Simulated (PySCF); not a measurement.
B(H)2(F)(AsH3) (AsBFH5), SMILES BF.[AsH3] (of its parts, which are bonded in the computed structure), neutral, multiplicity 1.

Geometry optimised at B3LYP-D3(BJ)/def2-SVP.

Level of theory: PySCF with HF/def2-TZVPD.

Symmetry labels are those of the subgroup Cs that the program uses (full group Cs).

Computed valence orbital energies around the gap with their symmetry:
```tsv
orbital	symmetry	energy (eV)
HOMO−7	A'	-20.73
HOMO−6	A"	-18.30
HOMO−5	A'	-17.71
HOMO−4	A'	-16.65
HOMO−3	A"	-14.24
HOMO−2	A'	-14.19
HOMO−1	A"	-12.55
HOMO	A'	-10.80
LUMO	A'	1.47
LUMO+1	A'	2.01
LUMO+2	A'	2.71
LUMO+3	A"	3.03
```
